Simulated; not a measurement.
Computed with an electronic-structure code on PBE0-D4/def2-TZVP structures; ΔE is electronic, products minus reactants. CBS: MP2 limit from def2 TZ/QZ plus the TZ coupled-cluster correction, frozen cores. Functionals use def2-TZVPP. Each species was taken in one conformer, which may not be the lowest.

Reaction (redistribution): `[NH2][Al]([NH2])[Cl]` + `C#C[SiH](F)F` → `C#[C][Al]([NH2])[NH2]` + `F[SiH](F)Cl`

```tsv
level	ΔE (kcal/mol)	difference from CCSD(T)/CBS
BLYP-D4	8.8	-0.3
B97M-V	8.6	-0.5
PBE	8.3	-0.8
revPBE	8.3	-0.8
r2SCAN	8.9	-0.2
BHLYP	9.7	0.6
RPA@PBE/def2-TZVPP	8.6	-0.5
SCS-MP2/def2-TZVPP	9.5	0.4
CCSD(T)/def2-TZVPP	9.1	0.0
HF/CBS(def2)	10.3	1.2
CCSD(T)/CBS	9.1	0
```

Largest T1 diagnostic among the species: 0.013.

In def2-TZVPP, CCSD(T) changes the Hartree–Fock value by −1.3 kcal/mol (the triples alone add −0.3 kcal/mol) and MP2 changes it by −1.1 kcal/mol. From BLYP to BHLYP (50 % exact exchange), in def2-TZVPP and without D4, ΔE moves by +1.0 kcal/mol. At CCSD(T), def2-SVP lies +1.4 kcal/mol from the extrapolated value and def2-TZVPP −0.0 kcal/mol.

CCSD(T)/CBS has its own doubt, a few kJ/mol and more with outer-core shells, so smaller differences from it don't rank the levels.

Wall times of runs on species here (5 to 10 atoms): CCSD(T)/def2-SVP single point (4 runs), 1.4 to 6.5 s each; PBE0-D4/def2-TZVP vibrational analysis (4 runs), 52 s to 3.5 min each. They ran on 2 to 4 threads of Arm Neoverse V1 (where recorded). Some hosts were shared, so the times are rough. The program was a development build.
